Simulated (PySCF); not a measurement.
C₄H₃BBrF₃.
Geometry (GFN2-xTB, Å), atoms numbered from 1 in this order:
```
atom  x, y, z in Å
F1     3.0190   -1.7688   -1.2868
B2     2.8517   -0.5210   -0.9227
C3     1.5156   -0.0899   -0.3499
C4     0.4588    0.2598    0.1175
C5    -0.8089    0.7077    0.6278
Br6   -1.3050    2.4266   -0.2110
C7    -1.9249   -0.2955    0.3292
F8    -3.0755    0.0880    0.9173
F9    -1.6084   -1.4986    0.8581
H10    3.7469    0.2233   -1.0624
H11   -0.7608    0.8948    1.7050
H12   -2.1073   -0.4271   -0.7481
```

The closed-shell ground state was solved at several levels (PySCF, density fitting, gas phase). The calculation is non-relativistic and has no spin–orbit coupling, an omission that weighs most on bromine.

```
            level  basis functions  total energy (Eh)  HOMO (eV)  LUMO (eV)  gap (eV)  dipole (D)
    PBE0/pcSseg-1              192         -3051.6374      -8.49      -2.39      6.10        0.99
wB97X-D/def2-SVPD              234         -3052.0206     -10.38      -0.65      9.73        1.11
```

Question: What might B3LYP/pcJ-1 (pcSseg-1 on Br) (287 basis functions) give for the same quantities?

Answer: Total energy -3052.5288 Eh, HOMO -8.19 eV, LUMO -2.55 eV, gap 5.64 eV, dipole 1.03 D.

Question: Over all these levels, which gives the widest orbital gap and which the narrowest?

Answer: wB97X-D/def2-SVPD (range-separated hybrid) has the widest, 9.73 eV, and B3LYP/pcJ-1 (pcSseg-1 on Br) (global hybrid, 20 % exact exchange) the narrowest, 5.64 eV. Functional and basis both differ between the two, so the spread mixes both effects.

Question: How far do the dipole and the HOMO energy spread over the levels?

Answer: The dipole runs from 0.99 to 1.11 D (mean 1.04 D) and the HOMO from -10.38 to -8.19 eV.

One conformer stands for the species.

Note: wB97X-D ran without an empirical dispersion term, which enters the total energy and its gradient alone.

Run times: 3 timed runs behind this (inputs of 12 atoms) took 21 s to 1.8 min of wall time each, on one thread of Intel Xeon 6975P-C or Intel Xeon Platinum 8259CL. Of these: PBE0/pcSseg-1 NMR shielding, 21 s; TDDFT wB97X-D/def2-SVPD, 44 s. Each time covers all that its run computed. The hosts were shared with other jobs, which can slow a run.
